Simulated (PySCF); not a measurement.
carbon tetrabromide (CBr$_{4}$), singlet, at a GFN2-xTB geometry.

PySCF was given this input:
```python
from pyscf import gto, scf, dft

mol = gto.M(
    atom='''
Br    1.88985705   -0.40657397   -0.16942869
C    -0.00000000    0.00000000    0.00000000
Br   -0.29724605    1.87434458   -0.40502511
Br   -0.58108731   -0.36980271    1.81415315
Br   -1.01152370   -1.09796790   -1.23969935
''',
    basis='def2-svp',
    verbose=4,
)

mf = dft.RKS(mol)
mf.xc = 'tpss'
mf = mf.density_fit(auxbasis='def2-universal-jkfit')
mf.kernel()
mf.analyze()
```

**Question.** What is the computed dipole moment (DF-TPSS/def2-SVP run with PySCF)?

**Answer.** 0.00 D

**Question.** What HOMO-LUMO gap does DF-TPSS/def2-SVP give?

**Answer.** 3.70 eV

**Question.** Predict the number of basis functions from DF-TPSS/def2-SVP.

**Answer.** 142

**Question.** What total energy does DF-TPSS/def2-SVP give?

**Answer.** -10333.0750 Eh

**Question.** Estimate the nuclear repulsion energy that DF-TPSS/def2-SVP returns for this input.

**Answer.** 1456.4761 Eh
